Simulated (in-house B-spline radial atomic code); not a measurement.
**B97-1 excitations of Rn8+**

Method: B97-1. Computed with an all-electron radial atomic-structure program (B-spline basis): linear response of the closed shell [Xe] 4f14 5d10 with the functional's adiabatic kernel; scalar-relativistic (spin-free one-electron X2C), finite nucleus, no spin-orbit coupling, no double excitations, S, P, D and F terms only; shells from n = 3 respond. Only terms of natural parity with L up to 3 were computed.

Spin-orbit coupling is strong here, so these LS terms don't match observed levels.

Command:
```bash
python run_td.py task.json out
```
Settings (radii: box in bohr, nucleus in fm):
```
Z                        86
electrons                78
configuration            [Xe] 4f14 5d10
hamiltonian              x2c
method                   b97_1
box_radius               11.59
rms_radius               5.6915
intervals                68
```

Time taken, with all properties: 4.5 s on 1 thread of AMD EPYC 9R14 (Zen 4), with other jobs on the host.

The lowest states, in the order of their Tamm-Dancoff energies; the method's threshold (minus the highest occupied level) is 148.94 eV. Labels give the largest channel, * marks a mixed state, and oscillator strengths are full-response dipole values. Semilocal kernels can invert the small singlet-triplet splittings of Rydberg terms. Energies in eV:

| state | full response | Tamm-Dancoff | oscillator strength |
| --- | --- | --- | --- |
| 5d → 6s 3D | 35.11 | 35.13 | - |
| 5d → 6s 1D | ? | ? | - |
| 5d → 6p 3P | ? | ? | - |
| 5d → 6p 3F | 55.93 | 55.95 | - |
| 5d → 6p 1F | 56.31 | 56.31 | - |
| 5d → 6p 1P | 57.46 | 57.54 | 1.22 |
| 5d → 5f 3P | 71.14 | 71.18 | - |
| 5d → 5f 3F | 72.34 | 72.37 | - |
| 5d → 5f 1F | 74.31 | 74.36 | - |
| 5d → 6d 3S | 80.26 | 80.29 | - |

Task: Where does 5d → 6p 3P lie?

Result: At 55.67 eV in full response, 55.69 eV in Tamm-Dancoff.

Task: Where does 5d → 6s 1D lie?

Result: At 36.17 eV in full response, 36.20 eV in Tamm-Dancoff.

Task: How large is the singlet-triplet splitting of 5d → 6s (D terms) in Tamm-Dancoff?

Result: 1.07 eV, from the unrounded values.

Task: What polarisabilities and dispersion coefficient does the method give?

Result: Dipole 1.515 bohr³, quadrupole 2.305 bohr⁵, C6 5.72 hartree·bohr⁶ for two such species.
